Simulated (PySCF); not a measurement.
C4H10AsF.
Atom-mapped SMILES: `[CH3:1][As:2]([CH3:3])[CH2:4][CH2:5][F:6]` (hydrogens: H7, H8, H9 on C1; H10, H11, H12 on C3; H13, H14 on C4; H15, H16 on C5)

Geometry (GFN2-xTB, Å), atoms numbered from 1 in this order:
```
atom  x, y, z in Å
C1    -0.8620    1.6861    0.1095
As2   -0.4692   -0.0513    0.9525
C3    -1.9489   -1.0324    0.0887
C4     0.9324   -0.6475   -0.3406
C5     2.3008   -0.2712    0.1865
F6     2.2597    1.0259    0.6655
H7    -1.0468    1.5628   -0.9571
H8    -0.0282    2.3699    0.2508
H9    -1.7469    2.1266    0.5689
H10   -1.8721   -2.0996    0.2906
H11   -2.9016   -0.6848    0.4844
H12   -1.9433   -0.8778   -0.9895
H13    0.7554   -0.1754   -1.3095
H14    0.8906   -1.7299   -0.4731
H15    2.5868   -0.8958    1.0391
H16    3.0855   -0.2966   -0.5780
```

The closed-shell SCF was solved with PySCF and density fitting under several settings on one GFN2-xTB geometry (grid level 2 and gas phase unless stated).

| settings | basis functions | SCF cycles | E (Eh) | HOMO (eV) | LUMO (eV) | dipole (D) |
| --- | --- | --- | --- | --- | --- | --- |
| mPW1PW91/6-311G**, damping 0.2 at the start, DIIS from the seventh cycle | 194 | 14 | -2494.3112 | -6.60 | 1.02 | 2.08 |
| wB97X-D/ANO-RCC-VDZP, start guess atom, fitting basis def2-universal-jkfit | 147 | 11 | -2478.5480 | -8.35 | 1.95 | 2.25 |

**Question.** Estimate the row for these settings: LC-wPBE/6-31G*, IEF-PCM acetonitrile, start guess vsap.

**Answer.** 
```json
{"settings": "LC-wPBE/6-31G*, IEF-PCM acetonitrile, start guess vsap", "basis functions": "122", "SCF cycles": "12", "E (Eh)": "-2493.4144", "HOMO (eV)": "-9.09", "LUMO (eV)": "3.60", "dipole (D)": "3.01"}
```

**Question.** Over all rows, what range does the HOMO–LUMO gap span?

**Answer.** From 7.62 eV (mPW1PW91/6-311G**, damping 0.2 at the start, DIIS from the seventh cycle) to 12.69 eV (LC-wPBE/6-31G*, IEF-PCM acetonitrile, start guess vsap). The functional of the narrowest has 25 % exact exchange, that of the widest range-separated exact exchange.

**Question.** And the dipole moment?

**Answer.** From 2.08 D (mPW1PW91/6-311G**, damping 0.2 at the start, DIIS from the seventh cycle) to 3.01 D (LC-wPBE/6-31G*, IEF-PCM acetonitrile, start guess vsap); the largest is 1.45 times the smallest, and the median is 2.25 D.

Whole jobs, the steps after the SCF included, on an Arm Neoverse V2 with one thread, on a shared host:

```csv
settings,work after the SCF,wall time,peak memory
"mPW1PW91/6-311G**, damping 0.2 at the start, DIIS from the seventh cycle","12 singlets by full TDDFT, 5 Tamm–Dancoff triplets, polarisability",49 s,0.89 GiB
"wB97X-D/ANO-RCC-VDZP, start guess atom, fitting basis def2-universal-jkfit","spin–spin couplings from 15 perturbed nuclei, spin–dipole term for 1 of them",42 s,0.90 GiB
"LC-wPBE/6-31G*, IEF-PCM acetonitrile, start guess vsap","spin–spin couplings from 15 perturbed nuclei, spin–dipole term for 1 of them",28 s,0.76 GiB
```

wB97X-D ran without the empirical dispersion term, which would shift the total energy alone. All basis functions are spherical, in the Pople sets too. ANO-RCC sets were contracted for a scalar-relativistic Hamiltonian, but ran non-relativistically here. One conformer (not necessarily the lowest) at the GFN2-xTB geometry, without vibrations or thermal averaging.
